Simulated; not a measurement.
Reactions of C$_{2}$H$_{7}$BO (`CBCO`).

Gas-phase electronic energies from the program, PBE0-D4/def2-TZVP geometries. CCSD(T)/CBS adds triple-zeta CCSD(T) − MP2 to the extrapolated MP2 energy (def2 sets, frozen cores). This one scheme is used for every species, atoms too. DFT in def2-TZVPP. B3LYP here is the variant with VWN-RPA as its local correlation; programs differ in this. No spin–orbit coupling; open shells (•) take unrestricted orbitals. Spin–orbit coupling would lower the free atoms: a little for B, C, O. One conformer a species, not always the lowest. Close contacts that the SMILES don't draw, and that count in the energies: O···B 1.68 Å in `BCO`; H···Al 1.95 Å in `CB[NH][AlH2]`.

```tsv
reaction	B3LYP-D4 (kJ/mol)	CCSD/CBS(def2) (kJ/mol)	B2PLYP (kJ/mol)	CCSD(T)/CBS(def2) (kJ/mol)
`CBCO` + H₂ → `BCO` + CH₄	-14	-16	-21	-17
`CBCO` + CH₄ → `CBCC` + H₂O	-37	-49	-39	-49
`CBCO` + H–F → `OCBF` + CH₄	-152	-144	-154	-143
`CBCO` → `[CH2]` (triplet) + `BCO`	485	480	478	486
`CBCO` → B• + 2 C• + 7 H• + O•	4152	4087	4109	4134
`CBCO` + CH₃OH → `CBCOC` + H₂O	-23	-24	-22	-26
`CBCO` + `[NH2][AlH2]` → `CB[NH][AlH2]` + CH₃OH	-111	-113	-112	-116
`CBCO` + `C[SiH2]O` → `C[SiH2]OCO` + `BC`	45	50	47	50
`CBCO` + `C[SiH2]N` → `CBN[SiH2]C` + CH₃OH	-137	-134	-134	-136
`CBCO` → `[CH2]` (triplet) + `CBO`	231	224	224	235
```

Largest T1 diagnostic: 0.014, for B•.

Wall times of runs on species here (2 to 15 atoms): PBE0-D4/def2-TZVPP single point (19 runs), 0.05 to 3.6 s each; PBE0-D4/def2-TZVP vibrational analysis (16 runs), 0.15 s to 3.6 min each. They ran on 2 to 4 threads of AMD EPYC 7R13 or Arm Neoverse V2 (where recorded). Some hosts were shared with other jobs. The program was a development build.
